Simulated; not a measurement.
Values are calculated unless marked as measured or tabulated.
Question: These are the eigenvalues of the occupied orbitals of an atom or ion with whole-number occupations (hartree). Level of theory: Dirac Kohn-Sham, PBE, spin-unpolarised, spherical densities, finite nucleus; Fermi nuclear charge, rms radius of each element as measured or else 0.836 A^(1/3) + 0.57 fm (a radial shooting solver on a logarithmic mesh with Libxc functionals).

orbital  eigenvalue
1s1/2     -5039.074
2s1/2     -1116.757
2p1/2     -1088.074
2p3/2     -902.9047
3s1/2     -415.6313
3p1/2     -403.3324
3p3/2     -356.7126
3d3/2     -338.7906
3d5/2     -329.2987

Which element is it, and in what charge state? The configuration may be excited. Open shells, if any, fill j = l - 1/2 first.

Answer: Z = 97, berkelium, charge +72: Bk72+ in [Ar] 3d7. The list shows which subshells hold electrons but not how many an open one holds; the 1s level, -5039.1 hartree, gives Z - s = 100.4 by -(Z - s)^2/2, which with screening and relativity narrows Z to a few neighbours, and the depths of the outer levels then fix element, charge and occupations together.

Timing: the run behind this took 0.07 s (wall time) on one thread (processor not recorded).
